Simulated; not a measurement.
Values are calculated unless marked as measured or tabulated.
The thorium ion Th4+, 86 electrons, occupied as [Rn]. Code: a radial shooting solver on a logarithmic mesh with Libxc functionals. Model: Dirac Kohn-Sham, PBE, spin-unpolarised, spherical densities, finite nucleus; Fermi nuclear charge, rms radius 5.7848 fm.

Normalised radial functions P(r) = r R(r) (large component), r in bohr:

r,5d5/2,6p3/2
0.0009991,0.0000,0.0011
0.001163,0.0000,0.0015
0.001343,0.0000,0.0020
0.001564,0.0000,0.0026
0.001806,0.0001,0.0034
0.002086,0.0001,0.0044
0.002428,0.0002,0.0057
0.002804,0.0002,0.0074
0.003239,0.0004,0.0095
0.00377,0.0006,0.0124
0.004354,0.0008,0.0158
0.005029,0.0013,0.0201
0.005854,0.0019,0.0258
0.006761,0.0029,0.0325
0.007871,0.0043,0.0411
0.00909,0.0064,0.0508
0.0105,0.0093,0.0624
0.01222,0.0138,0.0764
0.01411,0.0199,0.0914
0.0163,0.0284,0.1075
0.01898,0.0410,0.1250
0.02191,0.0574,0.1407
0.02531,0.0793,0.1537
0.02946,0.1097,0.1620
0.03403,0.1465,0.1615
0.03961,0.1943,0.1487
0.04575,0.2474,0.1221
0.05283,0.3061,0.0796
0.06151,0.3687,0.0183
0.07103,0.4208,-0.0512
0.08203,0.4546,-0.1231
0.0955,0.4559,-0.1877
0.1103,0.4100,-0.2219
0.1284,0.3004,-0.2129
0.1483,0.1367,-0.1526
0.1713,-0.0735,-0.0453
0.1994,-0.3145,0.0980
0.2302,-0.5163,0.2268
0.2659,-0.6413,0.3072
0.3096,-0.6414,0.3012
0.3575,-0.4932,0.1951
0.4129,-0.2102,0.0092
0.4806,0.1860,-0.2202
0.5551,0.5818,-0.3992
0.6462,0.9356,-0.4769
0.7463,1.1449,-0.4060
0.8619,1.2009,-0.1984
1.003,1.1054,0.1181
1.159,0.9133,0.4360
1.338,0.6800,0.6980
1.558,0.4446,0.8569
1.799,0.2651,0.8751
2.078,0.1399,0.7793
2.419,0.0614,0.6009
2.794,0.0240,0.4131
3.252,0.0074,0.2416
3.756,0.0020,0.1252
4.338,0.0004,0.0548
5.05,0.0001,0.0187
5.832,0.0000,0.0054

5d5/2: eigenvalue -120.74 eV, 2 radial nodes at r = 0.163, 0.449 bohr, <r> = 0.940 bohr, 90 % of the charge inside 1.37 bohr. 6p3/2: eigenvalue -52.766 eV, 4 radial nodes at r = 0.0640, 0.180, 0.415, 0.951 bohr, <r> = 1.86 bohr, 90 % of the charge inside 2.65 bohr.

The calculation behind this took 0.15 s (wall time) on one thread (processor not recorded).
